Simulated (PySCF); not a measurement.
Isolated molecule, rapidly exchanging positions averaged, non-relativistic, single conformer. NMR shieldings at PBE0/pcSseg-1/GIAO; GFN2-xTB structure; PySCF.

δ = σ(ref) − σ, references computed at the same level: TMS for ¹H (σref 31.72) and ¹³C (σref 186.93). Acid and N–H amide carbonyl carbons lie up to 10 ppm further downfield in solution (hydrogen bonding). Shifts are as computed. Against solution values, carbons near 30 ppm lie about +3 ppm off and those near 130 ppm about +5 ppm. Of 1211 compounds with measured shifts, 218 miss one by over three times the rms of a fit or turn the order of signals round; such compounds aren't used in these exercises. Groups on amide-type nitrogens are kept apart (slow C–N rotation). OH and NH positions are gas-phase values without hydrogen bonding to other molecules.

Q: Order these molecules by the shift of their most deshielded carbon, lowest δ first.
A. C=C[C@]1(C)CCO1
B. NC(=O)C1=CCCC=C1
C. C=CCC1(O)CC1
D. C=C(C)/P=C/OC

A: C (145.5 ppm, alkene CH), A (152.0 ppm, alkene CH), B (168.3 ppm, amide carbonyl carbon), D (214.0 ppm, carbon double-bonded to a heavier main-group atom).

Q: Order these molecules by the shift of their most deshielded carbon-bound hydrogen, lowest δ first.
A. C=C[C@]1(C)CCO1
B. C=CC(=C)/C=C/C(N)=O
C. C=C(C)/P=C/OC
D. CC1=C[SiH2]C(C(F)(F)F)=C1

A: A (6.12 ppm, hydrogen on an alkene CH), D (7.31 ppm, hydrogen on an alkene CH), B (7.75 ppm, hydrogen on a β carbon of a C=C–C=O unit), C (9.09 ppm, hydrogen on a carbon double-bonded to a heavier main-group atom).

Q: How many ¹³C and ¹H signals does each give (equivalence by symmetry and fast rotation, but not about amide C–N or C=N bonds)? `NC(=O)C1=CCCC=C1`, `C=CC(=C)/C=C/C(N)=O`, `C=C[C@]1(C)CCO1`, `C=C(C)/P=C/OC`, `CC1=C[SiH2]C(C(F)(F)F)=C1`, `C=CCC1(O)CC1`

A: NC(=O)C1=CCCC=C1: 7 C, 7 H; C=CC(=C)/C=C/C(N)=O: 7 C, 9 H; C=C[C@]1(C)CCO1: 6 C, 8 H; C=C(C)/P=C/OC: 5 C, 5 H; CC1=C[SiH2]C(C(F)(F)F)=C1: 6 C, 4 H; C=CCC1(O)CC1: 5 C, 7 H.

Run times: 6 timed runs behind this (PBE0/pcSseg-1 NMR shielding; inputs of 16 to 18 atoms) took 23 s to 2.5 min of wall time each (median 36 s), on one thread of Arm Neoverse N1 or Arm Neoverse V1 (where recorded). Some hosts were shared with other jobs.
